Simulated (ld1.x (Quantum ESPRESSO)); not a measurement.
# Logarithmic derivatives: francium, TM

```json
{"Element": "francium (Fr)", "Generator": "ld1.x (Quantum ESPRESSO) 7.5", "Type": "norm-conserving Troullier–Martins (Kleinman–Bylander form)", "Functional": "PBE", "Relativity": "scalar-relativistic", "Frozen core": "[Xe] 4f14 5d10", "Valence charge": "9", "Reference configuration": "6s2 6p6 6d1 7s0 7p0", "Partial waves": "6s (bound): rc 2.80 bohr; 6p (bound): rc 3.45 bohr; 6d (bound): rc 4.20 bohr", "Local potential": "all-electron potential smoothed inside 2.20 bohr (lloc = -2)", "Core correction": "a·sin(br)/r model core, default radius (core density twice the valence density)"}
```

The phase is arctan(r·u′/u) with u = r·R(r), unwrapped; energies in Ry, scanned from -4 to 5 Ry. A pole is an energy at which the radial function vanishes at the test radius. The pseudo phase is shifted by a multiple of π to meet the all-electron one at the reference energy, and phase errors are pseudo minus all-electron; the curves can meet again beyond the range given. Levels narrower than the energy grid can be missing from the lists of poles.

For each channel, where are the poles, and over which energies does the pseudopotential scatter like the atom?

```json
{"channel": "s", "radius (bohr)": "4.55", "reference energy (Ry)": "-2.14", "poles, all-electron": "-2.12, 0.63, 3.81", "poles, pseudo": "-2.12, 0.49, 2.46", "unbroken range about the reference energy with phases within 0.05 rad": "below -0.4", "phase error 1 Ry above the reference energy (rad)": "-0.001"}
{"channel": "p", "radius (bohr)": "4.55", "reference energy (Ry)": "-0.94", "poles, all-electron": "-0.90, 1.41, 4.86", "poles, pseudo": "-0.90, 1.25, 3.67", "unbroken range about the reference energy with phases within 0.05 rad": "below 0.1", "phase error 1 Ry above the reference energy (rad)": "-0.035"}
{"channel": "d", "radius (bohr)": "4.55", "reference energy (Ry)": "-0.04", "poles, all-electron": "0.39, 2.75", "poles, pseudo": "0.38, 2.49", "unbroken range about the reference energy with phases within 0.05 rad": "below 1.1", "phase error 1 Ry above the reference energy (rad)": "-0.024"}
```

Phases in the d channel:

| E (Ry) | all-electron | pseudo |
| --- | --- | --- |
| -4.00 | 1.460 | 1.460 |
| -3.76 | 1.456 | 1.456 |
| -3.52 | 1.452 | 1.452 |
| -3.28 | 1.448 | 1.448 |
| -3.04 | 1.443 | 1.443 |
| -2.80 | 1.438 | 1.438 |
| -2.56 | 1.431 | 1.431 |
| -2.32 | 1.424 | 1.424 |
| -2.08 | 1.415 | 1.415 |
| -1.84 | 1.405 | 1.405 |
| -1.60 | 1.392 | 1.392 |
| -1.36 | 1.376 | 1.376 |
| -1.12 | 1.353 | 1.353 |
| -0.88 | 1.321 | 1.321 |
| -0.64 | 1.268 | 1.268 |
| -0.40 | 1.157 | 1.157 |
| -0.16 | 0.742 | 0.742 |
| 0.08 | -1.069 | -1.070 |
| 0.32 | -1.523 | -1.524 |
| 0.56 | -1.666 | -1.670 |
| 0.80 | -1.781 | -1.792 |
| 1.04 | -1.960 | -2.000 |
| 1.28 | -2.525 | -2.802 |
| 1.52 | -3.956 | -4.164 |
| 1.76 | -4.410 | -4.484 |
| 2.00 | -4.554 | -4.600 |
| 2.24 | -4.626 | -4.665 |
| 2.48 | -4.673 | -4.711 |
| 2.72 | -4.708 | -4.753 |
| 2.96 | -4.739 | -4.799 |
| 3.20 | -4.770 | -4.864 |
| 3.44 | -4.804 | -5.000 |
| 3.68 | -4.851 | -5.609 |
| 3.92 | -4.926 | -7.335 |
| 4.16 | -5.094 | -7.643 |
| 4.40 | -5.793 | -7.738 |
| 4.64 | -7.248 | -7.786 |
| 4.88 | -7.583 | -7.819 |

The run behind this took 4.6 s (wall time) on one thread (processor not recorded).
